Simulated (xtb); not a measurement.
xtb input (GFN2-xTB):

```bash
xtb mol.xyz --gfn 2 --ohess tight --chrg -1 --uhf 0
```
mol.xyz:
```
6

O      1.80716740    -0.65090861     0.03528133
B      0.60955285    -0.20085425     0.04396017
O     -0.54544015    -1.05560226    -0.11880879
O      0.21895918     1.21018419     0.07260894
H     -1.36207356    -0.54863163     0.06468813
H     -0.67503892     1.27410840    -0.10018218
```

End of the output:

```
   ------------------------------------------------------------------------
    298.15    0.594373E-02    0.379838E-01    0.325042E-01    0.547964E-02
   ------------------------------------------------------------------------

         :::::::::::::::::::::::::::::::::::::::::::::::::::::
         ::                  THERMODYNAMIC                  ::
         :::::::::::::::::::::::::::::::::::::::::::::::::::::
         :: total free energy         -14.746049192878 Eh   ::
         ::.................................................::
         :: total energy              -14.751528828525 Eh   ::
         :: zero point energy           0.032040096210 Eh   ::
         :: G(RRHO) w/o ZPVE           -0.026560460564 Eh   ::
         :: G(RRHO) contrib.            0.005479635646 Eh   ::
         :::::::::::::::::::::::::::::::::::::::::::::::::::::

optimized geometry written to: xtbopt.xyz

           -------------------------------------------------
          | TOTAL ENERGY              -14.751528828525 Eh   |
          | TOTAL ENTHALPY            -14.713544998533 Eh   |
          | TOTAL FREE ENERGY         -14.746049192878 Eh   |
          | GRADIENT NORM               0.000379765768 Eh/α |
          | HOMO-LUMO GAP               7.713060091563 eV   |
           -------------------------------------------------

------------------------------------------------------------------------
------------------------------------------------------------------------
 total:
 SCF:
 ANC optimizer:
 analytical hessian:
```
